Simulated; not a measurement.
Reaction (substitution at a C–C bond): `CC([SiH3])CO` + `BO` → `BOC(C)[SiH3]` + CH₃OH

Computed with an electronic-structure code on PBE0-D4/def2-TZVP structures; ΔE is electronic, products minus reactants. CCSD(T)/CBS is the MP2 limit (def2-TZVPP, def2-QZVPP) plus CCSD(T) − MP2 in def2-TZVPP, frozen cores. This one scheme is used for every species. DFT in def2-TZVPP. One conformer a species, not always the lowest.

```
             level  ΔE (kcal/mol)  difference from CCSD(T)/CBS
           ωB97X-V           13.1                         -1.1
           ωB97M-V           13.8                         -0.4
               PBE           12.3                         -1.9
     HF/def2-TZVPP           11.4                         -2.8
SCS-MP2/def2-TZVPP           14.1                         -0.1
     HF/def2-QZVPP           11.2                         -3.0
    MP2/def2-QZVPP           15.7                          1.5
      HF/CBS(def2)           11.2                         -3.0
     MP2/CBS(def2)           15.9                          1.7
    CCSD/CBS(def2)           14.1                         -0.1
       CCSD(T)/CBS           14.2                            0
```

Largest T1 diagnostic among the species: 0.014.

In def2-TZVPP, CCSD(T) changes the Hartree–Fock value by +2.6 kcal/mol (the triples alone add +0.1 kcal/mol) and MP2 changes it by +4.3 kcal/mol. From PBE to PBE0 (25 % exact exchange), in def2-TZVPP and without D4, ΔE moves by +1.1 kcal/mol.

CCSD(T)/CBS has its own doubt, a few kJ/mol and more with outer-core shells, so smaller differences from it don't rank the levels.

Wall-clock times of runs on species here (5 to 15 atoms): PBE0-D4/def2-TZVPP single point (4 runs), 0.65 to 4 s each on 2 to 4 threads; wB97M-V/def2-TZVPP single point (4 runs), 2.7 to 16 s each on 2 to 4 threads; PBE0-D4/def2-TZVP vibrational analysis (2 runs), 13 to 29 s each on 2 threads; CCSD(T)/def2-TZVPP single point (4 runs), 2.5 s to 15 min each on 2 to 4 threads. They ran on Arm Neoverse V1 or Arm Neoverse V2 (where recorded). Some hosts were shared, so the times are rough. The program was a development build.
